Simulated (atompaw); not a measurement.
# Pseudopotential generation for Gd: PAW (atompaw), PBE, scalar-relativistic.

```json
{
 "Element": "Gd",
 "Generator": "atompaw 4.2.0.5",
 "Type": "PAW",
 "Functional": "PBE",
 "Relativity": "scalar-relativistic",
 "Frozen core": "[Kr] 4d10",
 "Valence charge": "18",
 "Reference configuration": "4f7 5s2 5p6 5d1 6s1.5 6p0 (charge +0.5)",
 "Partial waves": "5s (bound): rc 1.85 bohr; 6s (bound): rc 2.80 bohr; 5p (bound): rc 2.55 bohr; 6p (bound, empty): rc 2.80 bohr; 5d (bound): rc 2.80 bohr; 5d channel at 0.05 Ry: rc 2.80 bohr; 4f (bound): rc 0.70 bohr; 4f channel at 3.5 Ry: rc 0.70 bohr",
 "Local potential": "ultrasoft scheme with l = 4 at 0 Ry, radius 2.65 bohr",
 "Core correction": "smooth core density matched at 2.30 bohr",
 "Augmentation charge": "sinc compensation charge, radius 2.40 bohr; PAW radius 2.80 bohr; waves and projectors: custom rrkj gramschmidtortho"
}
```

All-electron outer shells of the reference configuration (PBE, scalar-relativistic, ld1.x):

```tsv
shell	level (eV)	outermost node (bohr)	outermost maximum (bohr)
4p	-279.41	0.29	0.54
4d	-150.73	0.27	0.56
5s	-52.76	0.65	1.20
5p	-30.28	0.70	1.35
4f	-11.71	–	0.56
6s	-6.62	1.60	3.29
5d	-5.34	0.79	1.95
6p	-3.44	1.91	4.28
```

Calculated quality:

- Cutoffs needed: over 300 Ry and over 300 Ry (the cutoffs (Ry, on a coarse ladder) from which the occupation-weighted sum of valence levels, in a spherical-Bessel basis at the reference potential, stays within 10 and 1 mRy of its value at 400 Ry)
- Ghost test: no extra level below or beside the all-electron valence levels (s, p, d, f tested) (spherical-Bessel basis up to 400 Ry, 20 bohr box)
- Lowest eigenvalue of the overlap operator: 0.01 (p channel)
- Overlap eigenvalues printed by atompaw (projector basis): 0.00745, 0.0236, 0.238, 1.07, 3.18, 21.3, 36.6, 127
- Share of each valence orbital outside the PAW sphere: 5s 1 %, 6s 79 %, 5p 3 %, 6p 93 %, 5d 38 %, 4f 1 %

Generation and tests took about 14 s on one core of a shared server CPU.
